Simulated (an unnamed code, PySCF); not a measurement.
Cl2GaH3O, neutral, multiplicity 1. Atoms are numbered in the order given.

```xyz
7

Ga     0.5888    -0.0457     0.0000
H      2.1088    -0.3502     0.0000
Cl    -0.4339     0.6066    -1.8294
Cl    -0.4339     0.6066     1.8294
O     -0.4442    -1.8982     0.0000
H     -1.0279    -1.8364     0.7778
H     -1.0279    -1.8364    -0.7778
```
Charge 0, spin multiplicity 1.

Geometry optimised at B3LYP-D3(BJ)/def2-SVP. The structure was generated by enumeration; whether it is a known compound was not checked.

Vertical ionisation energy (IE) and electron affinity (EA) in eV. Rows of orbital energies are one-electron estimates. Where ΔSCF, EOM or ADC give a negative EA the extra electron is unbound and the value depends on the basis.

```
level                                                                        IE     EA
------------------------------------------------------------------------  -----  -----
−ε(HOMO), −ε(LUMO), M06-2X/def2-TZVP (PySCF)                              10.00  -0.22
−ε(HOMO), −ε(LUMO), PBE/def2-TZVP (PySCF)                                  7.28   1.36
ΔSCF, CAM-B3LYP/def2-SVPD (unnamed code), final states of multiplicity 2 and 2  11.16  -0.53
ΔSCF, PBE/def2-SVPD (unnamed code), final states of multiplicity 2 and 2        10.39  -0.31
```

Task: What vertical singlet–triplet gap does ΔSCF give with CAM-B3LYP/def2-SVPD (unnamed code) and with PBE/def2-SVPD (unnamed code)? (An estimate is asked for; the answer gives what the named calculation found.)

Result: 6.75 and 5.86 eV (triplet above singlet where positive).
